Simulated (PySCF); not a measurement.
The aim was a calculation of CH₈GeN₂O (SMILES C[O][GeH]([NH2])[NH2]), singlet, geometry from GFN2-xTB with PBE/6-31G in PySCF.

Input for PySCF:
```python
from pyscf import gto, scf, dft

mol = gto.M(
    atom='''
Ge    0.23422223   -0.02531368    0.36971444
N     1.67765933   -1.02980467    0.00594444
N     0.70798311    1.73011495    0.40870509
O    -0.90502273   -0.47859144   -0.92867208
C    -2.29222226   -0.25609543   -0.93969811
H    -0.38077136   -0.35375573    1.70315488
H     1.55761731   -1.71662613   -0.72356059
H     2.54571006   -0.53667109   -0.13786728
H     1.01997752    2.12588456   -0.46775639
H     0.05373845    2.37277054    0.83079257
H    -2.52530359    0.76968494   -1.24065206
H    -2.74547858   -0.44342941    0.03734207
H    -2.72658284   -0.94468793   -1.66729699
''',
    basis='6-31g',
    verbose=4,
)

mf = dft.RKS(mol)
mf.xc = 'pbe,'
mf.kernel()
```

Output, abridged:

```
PySCF version 2.14.0

[INPUT] verbose = 4
[INPUT] num. atoms = 13
[INPUT] num. electrons = 68
[INPUT] charge = 0
[INPUT] spin (= nelec alpha-beta = 2S) = 0
[INPUT] symmetry False subgroup None
[INPUT] Mole.unit = angstrom
[INPUT] Symbol           X                Y                Z      unit          X                Y                Z       unit  Magmom
[...]
nuclear repulsion = 412.406039198483
number of shells = 47
number of NR pGTOs = 210
number of NR cGTOs = 79
basis = 6-31g
ecp = {}

******** <class 'pyscf.dft.rks.RKS'> ********
method = RKS
initial guess = minao
damping factor = 0
level_shift factor = 0
DIIS = <class 'pyscf.scf.diis.CDIIS'>
diis_start_cycle = 1
diis_space = 8
diis_damp = 0
SCF conv_tol = 1e-09
SCF conv_tol_grad = None
SCF max_cycles = 50
direct_scf = True
direct_scf_tol = 1e-13
XC library pyscf.dft.libxc version 7.1.2
    S. Lehtola, C. Steigemann, M. J. T. Oliveira, and M. A. L. Marques,  SoftwareX 7, 1–5 (2018)
XC functionals = pbe,
    J. P. Perdew, K. Burke, and M. Ernzerhof,  Phys. Rev. Lett. 77, 3865 (1996)
    J. P. Perdew, K. Burke, and M. Ernzerhof,  Phys. Rev. Lett. 78, 1396 (1997)
radial grids:
    Treutler-Ahlrichs [JCP 102, 346 (1995); DOI:10.1063/1.469408] (M4) radial grids

becke partition: Becke, JCP 88, 2547 (1988); DOI:10.1063/1.454033
pruning grids: <function nwchem_prune>
grids dens level: 3
symmetrized grids: False
atomic radii adjust function: <function treutler_atomic_radii_adjust>
small_rho_cutoff = 0
Set gradient conv threshold to 3.16228e-05
Initial guess from minao.
tot grids = 155112
init E= -2300.69805270996
[...]
cycle= 1 E= -2300.71480031863  delta_E= -0.0167  |g|= 1.01  |ddm|= 3.35
[...]
cycle= 2 E= -2299.70201632478  delta_E= 1.01  |g|= 2.36  |ddm|= 4.09
[...]
cycle= 3 E= -2300.89172005174  delta_E= -1.19  |g|= 0.411  |ddm|= 3.45
[...]
cycle= 4 E= -2300.92624394545  delta_E= -0.0345  |g|= 0.144  |ddm|= 0.541
[...]
cycle= 5 E= -2300.93035624  delta_E= -0.00411  |g|= 0.0318  |ddm|= 0.148
[...]
cycle= 6 E= -2300.93060749785  delta_E= -0.000251  |g|= 0.0139  |ddm|= 0.0505
[...]
cycle= 7 E= -2300.93064972508  delta_E= -4.22e-05  |g|= 0.00423  |ddm|= 0.016
[...]
cycle= 8 E= -2300.93065347987  delta_E= -3.75e-06  |g|= 0.00118  |ddm|= 0.00492
[...]
cycle= 9 E= -2300.93065377238  delta_E= -2.93e-07  |g|= 0.000246  |ddm|= 0.00133
[...]
cycle= 10 E= -2300.93065378534  delta_E= -1.3e-08  |g|= 0.000117  |ddm|= 0.00038
[...]
cycle= 11 E= -2300.93065378856  delta_E= -3.23e-09  |g|= 1.72e-05  |ddm|= 0.000124
[...]
cycle= 12 E= -2300.93065378861  delta_E= -5e-11  |g|= 1.86e-06  |ddm|= 2.84e-05
[...]
Extra cycle  E= -2300.93065378862  delta_E= -8.19e-12  |g|= 2.53e-06  |ddm|= 6.98e-06
converged SCF energy = -2300.93065378862
```

Question: What went wrong, and how is it mended?

Answer: A comma was put behind the name, which keeps the exchange part alone. The run ends without an error, but with the wrong result: -2300.93065 Eh against -2303.66563 Eh for the correct input (2.73 Eh). Signs: functional in use pbe, in place of pbe. Mend: 'pbe'.
```diff
 mf = dft.RKS(mol)
-mf.xc = 'pbe,'
+mf.xc = 'pbe'
 mf.kernel()
```
